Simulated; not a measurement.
Z-matrix (Å, degrees):
```
C
O 1 1.412
H 1 1.090 2 107.7
H 1 1.094 2 111.1 3 -119.3
H 1 1.094 2 111.1 3 119.3
B 2 1.358 1 122.2 3 -179.8
S 6 1.826 2 121.2 1 0.0
O 6 1.360 2 119.4 1 -180.0
H 7 1.341 6 94.3 2 180.0
H 8 0.962 6 111.4 2 0.0
```

The species carries charge 0 and has multiplicity 1.

**Question.** List the r2SCAN/def2-TZVPP orbital energies in eV (the Gaussian-basis code of the program). (Estimate.)

**Answer.** Computed: Occupied: -2408.92, -516.32, -516.14, -274.55, -213.40, -181.94, -157.47, -157.36, -157.29, -27.71, -26.82, -19.05, -18.28, -14.20, -13.52, -12.12, -11.84, -10.45, -9.52, -9.44, -8.86, -7.91, -7.52, -6.58. Lowest empty: 0.19, 0.61, 0.78, 1.76, 2.33, 2.62, 2.88, 3.45.
